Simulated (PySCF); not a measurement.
B(H)(Cl)2(OH2) (BCl2H3O), SMILES ClBCl.O (of its parts, which are bonded in the computed structure), neutral, multiplicity 1. Atoms are numbered in the order given.

```xyz
7

B      0.6090    -0.1647     0.0000
H      1.8106    -0.3042     0.0000
Cl    -0.0944     0.5331    -1.5496
Cl    -0.0944     0.5331     1.5496
O     -0.0457    -1.7069     0.0000
H     -0.6400    -1.6715    -0.7886
H     -0.6400    -1.6715     0.7886
```

Geometry: PBE-D3(BJ)/def2-SVP.

Calculation: PBE0/pcSseg-1 in PySCF.

GIAO shieldings, no solvent; atoms alike by connectivity are averaged. δ = σ(ref) − σ: ¹¹B against BF3 (σ = 88.8 ppm); ¹H against TMS (σ = 31.56 ppm); ³⁵Cl against HCl (σ = 945.9 ppm); ¹⁷O against H2O (σ = 334.2 ppm), references at their B3LYP-D3(BJ)/def2-TZVP geometries, non-relativistic (without spin–orbit terms, shifts of atoms bonded to Cl or Br come out too high).

| atoms | nucleus | count | δ (ppm) |
|---|---|---|---|
| B1 | ¹¹B | 1 | -0.1 |
| H2 | ¹H | 1 | 4.95 |
| H6, H7 | ¹H | 2 | (withheld) |
| Cl3, Cl4 | ³⁵Cl | 2 | (withheld) |
| O5 | ¹⁷O | 1 | 131.0 |

Q: Complete the blanks. (Estimate from the structure and the level; the computed values follow.)

A: 
- H6, H7, δ (ppm): 4.84
- Cl3, Cl4, δ (ppm): 118.2
